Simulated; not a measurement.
Problem. All-electron atom: the einsteinium ion Es+ in [Rn] 5f10 6d1 7s1 (not the ground configuration). Method: Dirac Kohn-Sham, PBE, spin-unpolarised, spherical densities, finite nucleus; open shells fill j = l - 1/2 first; Fermi nuclear charge, rms radius 5.85 fm (estimated from 0.836 A^(1/3) + 0.57 fm); computed with a radial shooting solver on a logarithmic mesh with Libxc functionals. Some entries of the table are withheld. Estimate them.

orbital,occ.,eigenvalue (eV),<1/r> (bohr^-1)
1s1/2,2,-138598.1,140.5
2s1/2,2,-26643.68,36.18
2p1/2,2,-25796.74,36.24
2p3/2,4,-20247.84,24.82
3s1/2,2,-6887.544,13.04
3p1/2,2,-6491.662,12.97
3p3/2,4,-5188.754,9.940
3d3/2,4,-4563.420,(1)
3d5/2,6,-4311.116,(2)
4s1/2,2,-1834.803,5.598
4p1/2,2,-1650.502,5.493
4p3/2,4,-1298.439,4.456
4d3/2,4,-1006.580,(3)
4d5/2,6,-943.7163,(4)
4f5/2,6,(5),3.843
4f7/2,8,(6),3.769
5s1/2,2,-427.7994,2.536
5p1/2,2,-352.0035,2.426
5p3/2,4,-261.6485,2.030
5d3/2,4,-150.3985,1.811
5d5/2,6,-136.9628,1.733
6s1/2,2,(7),1.062
6p1/2,2,-45.1133,(8)
6p3/2,4,-30.7564,(9)
5f5/2,6,-16.1112,1.221
5f7/2,4,-14.2339,1.183
7s1/2,1,(10),0.3668
6d3/2,1,-8.0028,0.4780
6d5/2,0,-7.2561,0.4450

Solution. 
(1) 3d3/2 <1/r> (bohr^-1): 9.845
(2) 3d5/2 <1/r> (bohr^-1): 9.283
(3) 4d3/2 <1/r> (bohr^-1): 4.282
(4) 4d5/2 <1/r> (bohr^-1): 4.085
(5) 4f5/2 eigenvalue (eV): -559.1921
(6) 4f7/2 eigenvalue (eV): -541.8449
(7) 6s1/2 eigenvalue (eV): -67.8364
(8) 6p1/2 <1/r> (bohr^-1): 0.9437
(9) 6p3/2 <1/r> (bohr^-1): 0.7698
(10) 7s1/2 eigenvalue (eV): -10.2161

Run time: the calculation behind this needed 0.31 s on one thread (processor not recorded).
